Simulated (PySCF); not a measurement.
PySCF 2.14 output of an unrestricted PBEsol calculation on a single atom or ion in ANO-RCC-VTZP (9s8p5d3f2g, 97 functions), with the spin-free X2C one-electron Hamiltonian (Gaussian nucleus):

```
SCF conv_tol = 1e-09
number electrons alpha = 44  beta = 43
    J. P. Perdew, A. Ruzsinszky, G. I. Csonka, O. A. Vydrov, G. E. Scuseria, L. A. Constantin, X. Zhou, and K. Burke.,  Phys. Rev. Lett. 100, 136406 (2008)
    J. P. Perdew, A. Ruzsinszky, G. I. Csonka, O. A. Vydrov, G. E. Scuseria, L. A. Constantin, X. Zhou, and K. Burke.,  Phys. Rev. Lett. 100, 136406 (2008)
cycle= 1 E= -24973.3093715059  delta_E= -0.00889  |g|= 0.0301  |ddm|= 0.158
cycle= 2 E= -24973.3096016469  delta_E= -0.00023  |g|= 0.0222  |ddm|= 0.0326
cycle= 3 E= -24973.309749542  delta_E= -0.000148  |g|= 0.000654  |ddm|= 0.0119
cycle= 4 E= -24973.3097498672  delta_E= -3.25e-07  |g|= 6.95e-05  |ddm|= 0.00123
cycle= 5 E= -24973.3097498741  delta_E= -6.89e-09  |g|= 1.47e-05  |ddm|= 0.000216
cycle= 6 E= -24973.3097498743  delta_E= -1.75e-10  |g|= 1.27e-06  |ddm|= 2.73e-05
converged SCF energy = -24973.3097498743  <S^2> = 0.75002925  2S+1 = 2.0000292
```

The run itself started from symmetry-adapted Hartree-Fock orbitals and held the occupation by maximum overlap, on a logarithmic radial grid, so the iterations belong to that start.

Q: Which element, charge and spin multiplicity is this?

A: Ra⁺ (radium, charge +1), multiplicity 2; the state was [Rn] 7p1, 2P determinant (an excited configuration).

Spin-orbit coupling, absent here, splits the open shell strongly.
